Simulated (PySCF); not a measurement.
Molecule: SMILES C=CCCS[SiH3], C4H10SSi.

Structure with atom numbers: `[CH2:1]=[CH:2][CH2:3][CH2:4][S:5][SiH3:6]`; H(Xn) means a hydrogen on atom n. Ha(C1) is cis to C3; Hb(C1) is trans to C3.

Geometry PBE0-D3(BJ)/def2-SVP throughout; GIAO in PySCF 2.14.0 with density-fitted response routines, gas phase, one conformer, non-relativistic; equivalent atoms averaged; basis pcSseg-1.

Task: How do the absolute shieldings σ depend on the functional? (a selection of nuclei; ppm; last column core-seconds on shared hosts with different chips, so compare them loosely; the GGAs took longer than the global hybrids here, which isn't the general rule, and the cause wasn't traced)

Result: 
```csv
functional,kind,C2,C1,C4,S5,H(C2),Hb(C1),Ha(C1),H(C4),H(C3),core-s
HF,Hartree–Fock,44.9,70.9,166.1,733.0,25.57,26.41,26.57,29.43,29.75,6.9
LDA,LDA,28.8,57.9,147.3,642.9,24.45,25.46,25.64,28.23,28.45,17
PBE,GGA,34.8,62.8,147.0,646.9,24.96,25.95,26.10,28.63,28.87,21
BLYP,GGA,29.2,58.8,140.8,621.5,25.22,26.25,26.37,28.79,29.05,21
BP86,GGA,34.6,62.5,146.7,643.7,25.05,26.02,26.17,28.69,28.94,21
OPBE,GGA,46.8,71.8,154.0,674.3,24.98,25.90,26.07,28.66,28.92,21
KT2,GGA,46.5,73.5,151.0,666.7,25.12,26.09,26.23,28.59,28.88,27
KT3,GGA,47.7,74.1,150.0,662.4,25.31,26.26,26.39,28.76,29.04,28
B97-D,GGA,38.7,66.0,145.9,642.9,25.29,26.26,26.40,28.82,29.09,27
B3LYP,global hybrid,31.9,60.3,147.1,647.8,25.25,26.20,26.34,28.90,29.17,17
PBE0,global hybrid,38.0,64.7,154.0,677.2,25.05,25.95,26.12,28.81,29.07,17
mPW1PW91,global hybrid,37.3,63.8,153.3,673.6,25.13,26.01,26.19,28.86,29.13,17
WP04,global hybrid,27.9,53.5,138.8,609.3,25.79,26.55,26.71,29.15,29.45,21
B97-2,global hybrid,40.7,66.9,152.9,672.9,25.23,26.12,26.28,28.89,29.17,20
BHandHLYP,global hybrid,36.0,63.3,154.8,681.1,25.33,26.21,26.37,29.07,29.35,20
CAM-B3LYP,range-separated hybrid,32.7,60.7,152.7,665.7,25.17,26.08,26.23,28.96,29.21,28
wB97X-D,range-separated hybrid,37.7,63.9,155.3,677.9,25.21,26.06,26.22,29.01,29.27,26
LC-wPBE,range-separated hybrid,38.6,63.7,162.4,699.7,25.11,25.89,26.07,29.07,29.31,36
```

Task: Which nucleus among those listed moves most, in ppm?

Result: S5 (sulfur bonded to C, Si): from 609.3 ppm with WP04 to 733.0 ppm with HF. The smallest spread is 1.07 ppm, at Ha(C1). Proton shifts span only some 12 ppm, so a few tenths of a ppm matter as much there as several ppm in carbon.
